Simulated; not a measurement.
Species: the chlorine ion Cl3+. Configuration: [Ne] 3s2 3p1 4s1 (not the ground configuration). Calculated with a radial shooting solver on a logarithmic mesh with Libxc functionals: non-relativistic Kohn-Sham, PW91, spin-polarised, spherical densities, point nucleus; open shells are filled with parallel spins first.

Normalised radial functions P(r) = r R(r), r in bohr:

r,2p down,3p up
0.002958,0.0013,0.0005
0.003821,0.0022,0.0008
0.004936,0.0036,0.0013
0.006428,0.0061,0.0022
0.008303,0.0100,0.0036
0.01073,0.0164,0.0059
0.01385,0.0267,0.0096
0.0179,0.0430,0.0155
0.0233,0.0697,0.0251
0.0301,0.1100,0.0396
0.03889,0.1708,0.0614
0.05023,0.2599,0.0933
0.06489,0.3857,0.1381
0.08382,0.5547,0.1975
0.1091,0.7740,0.2731
0.141,1.0172,0.3530
0.1821,1.2585,0.4234
0.2352,1.4462,0.4576
0.3039,1.5177,0.4209
0.3957,1.4207,0.2761
0.5111,1.1627,0.0227
0.6603,0.8069,-0.3097
0.8529,0.4569,-0.6417
1.102,0.2011,-0.8651
1.435,0.0617,-0.8785
1.853,0.0129,-0.6800
2.394,0.0016,-0.3962
3.092,0.0001,-0.1679
3.994,0.0000,-0.0465
5.201,0.0000,-0.0071
6.719,0.0000,-0.0006
8.679,0.0000,0.0000

2p down: eigenvalue -245.45 eV, 0 radial nodes, <r> = 0.405 bohr, 90 % of the charge inside 0.672 bohr. 3p up: eigenvalue -51.433 eV, 1 radial node at r = 0.521 bohr, <r> = 1.46 bohr, 90 % of the charge inside 2.21 bohr.

The calculation behind this took 0.12 s (wall time) on one thread (processor not recorded).
